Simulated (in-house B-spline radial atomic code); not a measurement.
Ionisation energies with and without relativity, with size and susceptibility from the Dirac run. Dirac energy differences include first-order Breit, QED and recoil terms. NIST's values go from ground level to ground level; the uncertainty of those that are theory runs from under 0.1 % in few-electron ions to several per cent in heavy many-electron ones. Computed with a B-spline radial code for spherical atoms: non-relativistic Hartree-Fock and Dirac-Hartree-Fock, averages of the configuration (point nuclei without relativity, finite nuclei with it).

| ion | configuration | configuration after | ionisation non-relativistic (eV) | ionisation Dirac Breit and QED (eV) | tabulated value (eV) | tabulated kind | radius at density 0.001 (bohr) | diamagnetic susceptibility (10⁻⁶ cm³/mol) |
| --- | --- | --- | --- | --- | --- | --- | --- | --- |
| Sc2+ | [Ar] 3d1 | [Ne] 3s2 3p6 | 23.878 | 23.742 | 24.75684 | measured | 3.081 | -12.843 |
| Lu2+ | [Xe] 4f14 6s1 | [Xe] 4f14 | 18.708 | 19.944 | 20.9594 | measured | 4.128 | -34.173 |
| Lr2+ | [Rn] 5f14 7s1 | [Rn] 5f14 | 17.361 | 20.576 | 21.8 | tabulated theory | 4.098 | -45.374 |

Time and hardware: 12 timed runs behind this took 0.03 to 1.9 s of wall time each (median 0.49 s), on one thread (processor not recorded).
